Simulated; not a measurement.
Reactions of C4H8F2O, SMILES `CC(F)OCCF`.

Isolated molecules relaxed with PBE0-D4/def2-TZVP; ΔE leaves out vibrations. CCSD(T)/CBS adds triple-zeta CCSD(T) − MP2 to the extrapolated MP2 energy (def2 sets, frozen cores). This one scheme is used for every species. Functionals use def2-TZVPP. Elements past krypton have def2 core potentials. For I outer-core shells are correlated without core-valence functions, which leaves a few kJ/mol of doubt a bond. Each species was taken in one conformer, which may not be the lowest. Close contacts that the SMILES don't draw, and that count in the energies: S···B 2.15 Å in `CBCS`.

```
                                     reaction  PBE0-D4 (kJ/mol)  PBE-D4 (kJ/mol)  r2SCAN-D4 (kJ/mol)  CCSD(T)/CBS(def2) (kJ/mol)
         `CC(F)OCCF` + HI → `FCCI` + `CC(O)F`               -34              -36                 -33                         -41
    `CC(F)OCCF` + `CBCS` → `CBCSC` + `FCCOCF`                44               46                  45                          42
  `CC(F)OCCF` + `C#CC` → `C#CCCF` + `COC(C)F`                10                9                  10                           9
`CC(F)OCCF` + `OCCCF` → `FCCCOCF` + `COC(C)F`                 3               -1                  -1                           7
      `CC(F)OCCF` + `SBS` → `CSBS` + `FCCOCF`                27               24                  29                          31
```

Largest T1 diagnostic: 0.014, for `SBS`.

Wall-clock times of runs on species here (2 to 15 atoms): PBE0-D4/def2-TZVPP single point (14 runs), 0.35 to 10 s each on 2 to 4 threads, plus one NVIDIA H100 GPU for 2 of the runs; PBE0-D4/def2-TZVP vibrational analysis (11 runs), 3.6 s to 3.9 min each on 2 to 4 threads. They ran on various AMD EPYC, Arm Neoverse and Intel Xeon processors (where recorded). Some hosts and some GPUs were shared with other jobs. The program was a development build.
